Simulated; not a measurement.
Sg, configuration [Rn] 5f13.5 6d5 7s1.5 (fractional occupations, a model configuration).

All-electron calculation, Dirac Kohn-Sham, PBE, spin-unpolarised, spherical densities, finite nucleus; open shells are shared between the two j in proportion to 2j + 1; Fermi nuclear charge, rms radius 5.97 fm (estimated from 0.836 A^(1/3) + 0.57 fm). Program: a radial shooting solver on a logarithmic mesh with Libxc functionals.

Energy parts (Ry):
part                        energy
total                  -81490.0749
kinetic                109913.9603
electron-nucleus      -219743.3168
Hartree                 29596.5471
exchange-correlation    -1257.2656

Orbitals (lengths in bohr, moments of r in powers of bohr; r(max) is where P^2 peaks):
orbital     occ.  eigenvalue (Ry)    r(max)  small-component weight
1s1/2          2        -12136.01  0.006081                1.79e-01
2s1/2          2        -2401.507   0.03845                4.35e-02
2p1/2          2        -2333.089   0.02596                4.40e-02
2p3/2          4        -1747.258   0.03693                3.45e-02
3s1/2          2        -632.9195    0.1098                1.52e-02
3p1/2          2        -600.1798    0.1004                1.53e-02
3p3/2          4        -460.3412    0.1218                1.25e-02
3d3/2          4        -409.0186   0.09255                1.24e-02
3d5/2          6        -383.5264   0.09793                1.17e-02
4s1/2          2        -174.6839    0.2432                5.83e-03
4p1/2          2        -159.0169    0.2377                5.74e-03
4p3/2          4        -120.0788    0.2774                4.66e-03
4d3/2          4        -95.54992    0.2635                4.44e-03
4d5/2          6        -88.91242    0.2741                4.20e-03
4f5/2          6        -56.62312    0.2262                3.85e-03
4f7/2          8        -54.71842    0.2307                3.76e-03
5s1/2          2        -42.46405    0.4889                2.12e-03
5p1/2          2        -35.71417    0.4958                2.01e-03
5p3/2          4        -25.09365    0.5725                1.58e-03
5d3/2          4        -15.23584    0.5982                1.35e-03
5d5/2          6        -13.68901    0.6210                1.26e-03
6s1/2          2         -6.70214    0.9986                5.61e-04
6p1/2          2         -4.49966     1.064                4.71e-04
6p3/2          4         -2.62488     1.271                3.15e-04
5f5/2    5.78571         -2.45466    0.6958                8.12e-04
5f7/2    7.71429         -2.17830    0.7101                7.75e-04
7s1/2        1.5         -0.50110     2.522                6.77e-05
6d3/2          2         -0.34767     1.654                1.34e-04
6d5/2          3         -0.24138     1.775                1.10e-04

The highest occupied level is 6d5/2 at -3.284 eV. Summed over all electrons, <r^2> = 86.09 bohr^2, which gives a Langevin (diamagnetic) susceptibility term of -68.2 x 10^-6 cm^3/mol.

Timing: the calculation behind this took 0.2 s (wall time) on one thread (processor not recorded).
